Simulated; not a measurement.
Values are calculated unless marked as measured or tabulated.
All-electron atom: In3+ in [Ar] 3d10 4p6 4d10 5p2 (not the ground configuration). Level of theory: Dirac Kohn-Sham, BLYP, spin-unpolarised, spherical densities, point nucleus; open shells fill j = l - 1/2 first (a radial shooting solver on a logarithmic mesh with Libxc functionals).

Normalised radial functions P(r) = r R(r) (large component), r in bohr:

r,4p1/2,4d5/2,5p3/2
0.002383,0.0073,0.0000,0.0013
0.002752,0.0090,0.0000,0.0017
0.003178,0.0111,0.0000,0.0022
0.003641,0.0136,0.0001,0.0028
0.004205,0.0168,0.0001,0.0037
0.004856,0.0209,0.0001,0.0048
0.005608,0.0261,0.0002,0.0063
0.006425,0.0321,0.0003,0.0081
0.007421,0.0401,0.0005,0.0105
0.00857,0.0500,0.0008,0.0135
0.009818,0.0615,0.0011,0.0171
0.01134,0.0764,0.0017,0.0219
0.0131,0.0946,0.0025,0.0278
0.01512,0.1166,0.0037,0.0351
0.01733,0.1412,0.0054,0.0434
0.02001,0.1717,0.0079,0.0539
0.02311,0.2068,0.0116,0.0661
0.02648,0.2440,0.0165,0.0793
0.03058,0.2867,0.0239,0.0947
0.03531,0.3311,0.0341,0.1111
0.04078,0.3744,0.0482,0.1277
0.04672,0.4106,0.0660,0.1421
0.05396,0.4387,0.0910,0.1543
0.06232,0.4494,0.1235,0.1610
0.0714,0.4366,0.1621,0.1595
0.08245,0.3912,0.2120,0.1468
0.09523,0.3071,0.2709,0.1202
0.11,0.1812,0.3370,0.0782
0.126,0.0270,0.4028,0.0249
0.1455,-0.1630,0.4698,-0.0427
0.168,-0.3603,0.5252,-0.1147
0.1925,-0.5266,0.5566,-0.1772
0.2223,-0.6484,0.5556,-0.2251
0.2568,-0.6802,0.5073,-0.2409
0.2966,-0.5965,0.4026,-0.2140
0.3398,-0.4046,0.2496,-0.1458
0.3924,-0.0974,0.0361,-0.0338
0.4532,0.2759,-0.2146,0.1027
0.5192,0.6347,-0.4627,0.2303
0.5996,0.9573,-0.7074,0.3343
0.6925,1.1662,-0.9028,0.3777
0.7997,1.2296,-1.0223,0.3411
0.9162,1.1588,-1.0535,0.2303
1.058,0.9799,-1.0034,0.0470
1.222,0.7471,-0.8856,-0.1747
1.4,0.5255,-0.7357,-0.3861
1.617,0.3258,-0.5623,-0.5765
1.867,0.1798,-0.3975,-0.7031
2.157,0.0872,-0.2579,-0.7485
2.471,0.0386,-0.1570,-0.7152
2.853,0.0139,-0.0835,-0.6137
3.295,0.0042,-0.0391,-0.4721
3.775,0.0011,-0.0168,-0.3313
4.36,0.0002,-0.0058,-0.2009
5.035,0.0000,-0.0017,-0.1051
5.815,0.0000,-0.0004,-0.0466
6.662,0.0000,-0.0001,-0.0182
7.694,0.0000,0.0000,-0.0055

4p1/2: eigenvalue -129.36 eV, 2 radial nodes at r = 0.129, 0.408 bohr, <r> = 0.879 bohr, 90 % of the charge inside 1.29 bohr. 4d5/2: eigenvalue -61.817 eV, 1 radial node at r = 0.401 bohr, <r> = 1.08 bohr, 90 % of the charge inside 1.65 bohr. 5p3/2 (empty): eigenvalue -29.072 eV, 3 radial nodes at r = 0.133, 0.407, 1.09 bohr, <r> = 2.42 bohr, 90 % of the charge inside 3.50 bohr.

The run behind this took 0.16 s on one thread (processor not recorded).
